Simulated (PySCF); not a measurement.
## Structure from 2D NMR

Compound of formula C$_{6}$H$_{16}$OSi$_{2}$. Correlations simulated from computed shifts and the bond graph:

HSQC (one-bond C–H):
```
  δH    δC
0.84   7.8
0.72  -4.3
0.57  11.8
0.20  -4.3
0.09  -0.9
```

COSY cross peaks (H two or three bonds apart, from the bond graph; peaks can be absent where the dihedral angle is near 90°):
```
  δH    δH
4.61  0.72
4.61  0.20
0.84  0.57
0.72  0.20
```

HMBC (two and three bonds, from the bond graph):
```
  δH          δC
4.61        -4.3
0.84        11.8
0.72        -4.3
0.57   7.8, -0.9
0.20        -4.3
0.09  11.8, -0.9
```

Averaged over atoms made equivalent by symmetry, fast rotation or ring inversion, one conformer, in vacuum, no relativistic terms. GIAO CAM-B3LYP/pcSseg-1 shieldings; structure optimised with PBE0-D3(BJ)/def2-SVP; PySCF 2.14.0 with density-fitted response routines.

References, each an isolated molecule treated in the same way: 1H (σ = 31.33 ppm) and 13C (σ = 182.45 ppm) vs TMS.

Exchangeable hydrogens are left out of these lists.

Task: Assemble the structure.

Result: SMILES CC[Si](C)(C)O[SiH]1CC1.

Mapped SMILES: `[CH3:1][CH2:2][Si:3]([CH3:4])([CH3:5])[O:6][SiH:7]1[CH2:8][CH2:9]1`; H(Xn) means a hydrogen on atom n. Ha(C8), Ha(C9) are cis to O6 on the ring; Hb(C8), Hb(C9) are trans to O6 on the ring.

δC 11.8 is C2, an sp3 CH2 bonded to Si (δH 0.57). δC 7.8 is C1, a methyl carbon (δH 0.84). δC -0.9 is C4/C5, a methyl carbon bonded to Si (δH 0.09). δC -4.3 is C8/C9, a three-membered-ring carbon (δH 0.20, 0.72). COSY links 4.61–0.72, 4.61–0.20, 0.84–0.57, 0.72–0.20.

This is the structure that produced the data.

Shifts are as computed, not scaled to solution data. Of 1211 compounds with measured shifts, 218 miss one by over three times the rms of a fit or turn the order of signals round; such compounds aren't used in these exercises.

Timing: the CAM-B3LYP/pcSseg-1 NMR shielding run behind this (25 atoms in its input) took 54 s on one thread (processor not recorded).
